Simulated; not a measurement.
Reactions of CH₆ClGeNO (`C[NH][GeH]([OH])[Cl]`).

Program: an electronic-structure code. Geometries: PBE0-D4/def2-TZVP. ΔE: electronic, gas phase. CCSD(T)/CBS is the MP2 limit (def2-TZVPP, def2-QZVPP) plus CCSD(T) − MP2 in def2-TZVPP, frozen cores. This one scheme is used for every species. Double bonds are as drawn, so ΔE can hold a change between cis and trans. Elements past krypton have def2 core potentials. For Ge, Te outer-core shells are correlated without core-valence functions, which leaves a few kJ/mol of doubt a bond. Scalar relativity is left out up to krypton. One conformer a species, not always the lowest.

**Question.** Order these by ΔE at CCSD(T)/CBS, lowest first. (Estimate.)
A. `C[NH][GeH]([OH])[Cl]` + `F[Si]O[SiH3]` → `C[NH][GeH]([F])[Cl]` + `O[Si]O[SiH3]`
B. `C[NH][GeH]([OH])[Cl]` + `CBCC` → `[CH3][GeH]([OH])[Cl]` + `CCBNC`
C. `C[NH][GeH]([OH])[Cl]` + `COC(=S)[TeH]` → `C[NH][GeH]([Cl])[O]C` + `OC(=S)[TeH]`
D. `C[NH][GeH]([OH])[Cl]` + `FCCCl` → `[OH][GeH]([Cl])[CH2]Cl` + `CNCF`
E. `C[NH][GeH]([OH])[Cl]` + `[AlH2]/[CH]=C/Cl` → `C[NH][GeH2][Cl]` + `O/[C]([AlH2])=C\Cl`
F. `C[NH][GeH]([OH])[Cl]` + `C[SiH2]BCl` → `C[NH][GeH]([Cl])[Cl]` + `C[SiH2]BO`
G. `C[NH][GeH]([OH])[Cl]` + `COC(N)O` → `C[O][GeH]([OH])[Cl]` + `CNC(N)O`

**Answer.** B (-29.7 kcal/mol), F (-18.2 kcal/mol), G (-4.9 kcal/mol), A (+2.8 kcal/mol), C (+4.7 kcal/mol), D (+7.1 kcal/mol), E (+24.1 kcal/mol).

Largest T1 diagnostic: 0.016, for `OC(=S)[TeH]`.

Wall-clock times of runs on species here: PBE0-D4/def2-TZVP vibrational analysis (13 runs), 80 s to 6 min each. They ran on 2 to 4 threads of various AMD EPYC, Arm Neoverse and Intel Xeon processors (where recorded), plus one NVIDIA H100 GPU for one of the runs. Some shared hosts and GPUs; development build.
